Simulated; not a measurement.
Values are calculated unless marked as measured or tabulated.
Rb4+, 33 electrons, occupied as [Ar] 3d10 4s2 4p3.

Code: a radial shooting solver on a logarithmic mesh with Libxc functionals. Model: Dirac Kohn-Sham, PBE, spin-unpolarised, spherical densities, finite nucleus; open shells are shared between the two j in proportion to 2j + 1; Fermi nuclear charge, rms radius 4.2036 fm.

Energy parts (eV):
total: -81003.186
kinetic: 83314.641
electron-nucleus: -193888.200
Hartree: 32270.316
exchange-correlation: -2699.944

Orbitals (lengths in bohr, moments of r in powers of bohr):
orbital  occ.  eigenvalue (eV)     <r^2>   <1/r>  small-component weight
1s1/2       2        -15081.77  0.002187   37.88                1.81e-02
2s1/2       2        -2060.317   0.03722   8.504                3.61e-03
2p1/2       2        -1873.740   0.02845   8.474                3.61e-03
2p3/2       4        -1812.936   0.02987   8.162                3.51e-03
3s1/2       2        -350.2636    0.2987   2.826                8.99e-04
3p1/2       2        -283.3691    0.3051   2.714                8.47e-04
3p3/2       4        -274.2130    0.3174   2.640                8.22e-04
3d3/2       4        -157.1421    0.3311   2.409                7.06e-04
3d5/2       6        -155.5812    0.3356   2.390                6.99e-04
4s1/2       2         -78.4797     2.090  0.9882                1.82e-04
4p1/2       1         -61.3240     2.557  0.8848                1.51e-04
4p3/2       2         -60.1442     2.639  0.8680                1.48e-04
4d3/2       0         -35.3341     4.514  0.6549                9.21e-05
4d5/2       0         -35.2012     4.549  0.6521                9.16e-05
5s1/2       0         -30.0208     9.819  0.4489                5.68e-05
5p1/2       0         -24.8187     12.26  0.4039                4.87e-05
5p3/2       0         -24.5126     12.53  0.3989                4.80e-05

The highest occupied level is 4p3/2 at -60.144 eV. Summed over all electrons, <r^2> = 18.09 bohr^2, which gives a Langevin (diamagnetic) susceptibility term of -14.3 x 10^-6 cm^3/mol.

Run time: the calculation behind this took 0.16 s (wall time) on one thread (processor not recorded).
